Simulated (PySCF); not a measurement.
A mixed set of molecules.

All values: PBE0/def2-SVPD (PySCF) at GFN2-xTB geometries, gas phase, one conformer each. Core orbitals are frozen in the response; Δα² is half the sum of the squared differences of the principal polarisabilities.

(1) Rank by dipole moment, lowest first.
A. `FC(F)(F)[C@@H]1CCO1`
B. `[CH3:1][C:2]1([F:3])[CH2:4][NH:5][CH2:6]1` with C1–C2–C4–N5 -104°, C2–C4–N5–C6 -15°, C4–N5–C6–C2 15°, C1–C2–C6–N5 104°
C. `[NH2:1][CH2:2][C@@H:3]1[CH2:4][C@H:5]1[F:6]` with H–N1–C2–C3 58° and -61°, N1–C2–C3–C4 -80°
D. `[CH:1]#[C:2][CH2:3][CH:4]=[O:5]` with C2–C3–C4–O5 143°
E. `[CH:1]#[C:2][C@@H:3]([CH2:4][SiH3:5])[SiH2:6][C:7]#[N:8]` with C2–C3–C4–Si5 -165°, C2–C3–Si6–C7 -69°

(2) Rank by HOMO–LUMO gap, lowest first.
A. `FC(F)([C@H]1OCC1)F`
B. `C=C/P=P/c1ccco1`
C. `NC[C@@H]1C[C@H]1F`
D. `C(O/C=C\C(Cl)Cl)=C`
E. `C#C[C@@H](C[SiH3])[SiH2]C#N`
F. `O=c1cc1F`

(3) Rank by polarisability anisotropy Δα, lowest first.
A. `[CH:1]#[C:2][CH2:3][CH:4]=[O:5]` with C2–C3–C4–O5 143°
B. `[CH:1]#[C:2][C@@H:3]([CH2:4][SiH3:5])[SiH2:6][C:7]#[N:8]` with C2–C3–C4–Si5 -165°, C2–C3–Si6–C7 -69°
C. `[NH2:1][CH2:2][C@@H:3]1[CH2:4][C@H:5]1[F:6]` with H–N1–C2–C3 58° and -61°, N1–C2–C3–C4 -80°
D. `[CH2:1]=[CH:2][O:3]/[CH:4]=[CH:5]\[CH:6]([Cl:7])[Cl:8]` with C1–C2–O3–C4 180°, C2–O3–C4–C5 180°, C4–C5–C6–Cl7 -120°
E. `O=c1cc1F`
F. `FC(F)(F)[C@@H]1CCO1`

## Answers

(1) B (0.86 D), C (1.15 D), D (2.39 D), A (3.14 D), E (3.57 D).

(2) B (3.38 eV), D (6.23 eV), F (6.62 eV), E (7.20 eV), C (7.70 eV), A (8.65 eV).

(3) F (1.46 Å³), C (1.77 Å³), E (2.86 Å³), B (3.96 Å³), A (4.32 Å³), D (8.04 Å³).

All values together:

```tsv
SMILES	formula	μ (D)	HOMO (eV)	LUMO (eV)	α (Å³)	Δα (Å³)	electrons	α per electron (Å³)
C=CO/C=C\C(Cl)Cl	C5H6Cl2O	3.64	-6.94	-0.71	15.02	8.04	78	0.193
C=C/P=P/c1ccco1	C6H6OP2	1.11	-6.13	-2.75	21.95	25.18	80	0.274
FC(F)(F)[C@@H]1CCO1	C4H5F3O	3.14	-8.07	0.58	7.66	1.46	64	0.120
O=c1cc1F	C3HFO	3.49	-7.76	-1.14	5.29	2.86	36	0.147
NC[C@@H]1C[C@H]1F	C4H8FN	1.15	-6.99	0.72	8.34	1.77	48	0.174
C#CCC=O	C4H4O	2.39	-7.73	-1.15	7.22	4.32	36	0.201
C#C[C@@H](C[SiH3])[SiH2]C#N	C5H9NSi2	3.57	-7.91	-0.70	16.62	3.96	74	0.225
CC1(F)CNC1	C4H8FN	0.86	-6.80	0.79	8.19	0.95	48	0.171
```

Conformers: `[CH2:1]=[CH:2][O:3]/[CH:4]=[CH:5]\[CH:6]([Cl:7])[Cl:8]` with C1–C2–O3–C4 180°, C2–O3–C4–C5 180°, C4–C5–C6–Cl7 -120°; `[CH2:1]=[CH:2]/[P:3]=[P:4]/[c:5]1[cH:6][cH:7][cH:8][o:9]1` with C1–C2–P3–P4 180°, P3–P4–C5–C6 0°; `[NH2:1][CH2:2][C@@H:3]1[CH2:4][C@H:5]1[F:6]` with H–N1–C2–C3 58° and -61°, N1–C2–C3–C4 -80°; `[CH:1]#[C:2][CH2:3][CH:4]=[O:5]` with C2–C3–C4–O5 143°; `[CH:1]#[C:2][C@@H:3]([CH2:4][SiH3:5])[SiH2:6][C:7]#[N:8]` with C2–C3–C4–Si5 -165°, C2–C3–Si6–C7 -69°; `[CH3:1][C:2]1([F:3])[CH2:4][NH:5][CH2:6]1` with C1–C2–C4–N5 -104°, C2–C4–N5–C6 -15°, C4–N5–C6–C2 15°, C1–C2–C6–N5 104°.

**Question.** How closely does the mean polarisability follow the number of electrons in this set?

**Answer.** The correlation coefficient is 0.87; α per electron runs from 0.120 to 0.274 Å³.

Timing: 8 timed runs behind this (TDDFT PBE0/def2-SVPD; inputs of 6 to 17 atoms) took 6.5 to 90 s of wall time each (median 30 s), on one thread of various Arm Neoverse and Intel Xeon processors. The hosts were shared with other jobs, which can slow a run.
